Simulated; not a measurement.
Reactions of AlClGeH$_{4}$ (`[Cl][AlH][GeH3]`).

Calculated with an electronic-structure code (gas phase, PBE0-D4/def2-TZVP geometries, no zero-point term in ΔE). CCSD(T)/CBS is the MP2 limit (def2-TZVPP, def2-QZVPP) plus CCSD(T) − MP2 in def2-TZVPP, frozen cores. This one scheme is used for every species, atoms too. Functionals use def2-TZVPP. No spin–orbit coupling; open shells (•) take unrestricted orbitals. Spin–orbit coupling would lower the free atoms: a little for Al, Cl; clearly for Ge. Elements past krypton have def2 core potentials. For Ge, Sn outer-core shells are correlated without core-valence functions, so the limit isn't a true one: a few kJ/mol of doubt a bond, and 10 to 20 or more in all where bonds break to atoms. Scalar relativity is left out up to krypton. One conformer a species, not always the lowest.

```
                                                                              reaction  PBE0-D4 (eV)
                           `[Cl][AlH][GeH3]` + `CSS` → `[CH3][AlH][Cl]` + `S[S][GeH3]`         -0.57
                                     `[Cl][AlH][GeH3]` + NH₃ → `[NH2][AlH][Cl]` + GeH₄         -0.63
    `[Cl][AlH][GeH3]` + `C[CH](C)[Sn][Cl]` → `[CH3][GeH2][AlH][Cl]` + `C[CH2][Sn][Cl]`         -0.28
         `[Cl][AlH][GeH3]` + `O[SiH2][AlH][F]` → `[F][AlH][GeH3]` + `O[SiH2][AlH][Cl]`         -0.03
                                            `[Cl][AlH][GeH3]` → Al• + Cl• + Ge• + 4 H•         18.67
                                      `[Cl][AlH][GeH3]` + H₂O → `[OH][AlH][Cl]` + GeH₄         -1.06
             `[Cl][AlH][GeH3]` + `C[SiH](N)CS` → `C[SiH](N)[AlH][Cl]` + `S[CH2][GeH3]`          0.62
                              `[Cl][AlH][GeH3]` + `CSS` → `CS[S][GeH3]` + `[AlH2][Cl]`         -0.12
`[Cl][AlH][GeH3]` + `CN([SiH3])[SiH2]Cl` → `[Cl][Al]([Cl])[GeH3]` + `CN([SiH3])[SiH3]`         -0.55
                        `[Cl][AlH][GeH3]` + `BNC=C` → `B[N]([GeH3])C=C` + `[AlH2][Cl]`          0.48
```

Task: Give the CCSD(T)/CBS values in the same order. (An estimate is asked.)

Result: the program gave: -0.62, -0.72, -0.28, -0.02, 19.12, -1.16, 0.61, -0.18, -0.57, 0.31 eV.

Largest T1 diagnostic: 0.018, for Al•.

Wall-clock times of runs on species here (3 to 14 atoms): PBE0-D4/def2-TZVPP single point (25 runs), 0.2 to 11 s each on 2 to 8 threads, plus one NVIDIA H100 GPU for one of the runs; MP2/def2-QZVPP single point (20 runs), 4.4 to 55 s each on 2 to 8 threads, plus one NVIDIA H100 GPU for one of the runs; PBE0-D4/def2-TZVP relaxation (25 runs), 0.8 s to 2.2 min each on 2 to 8 threads, plus one NVIDIA H100 GPU for one of the runs; PBE0-D4/def2-TZVP vibrational analysis (21 runs), 0.8 s to 3.4 min each on 2 to 8 threads. They ran on various AMD EPYC, Arm Neoverse and Intel Xeon processors (where recorded). Some hosts and some GPUs were shared with other jobs. The program was a development build.
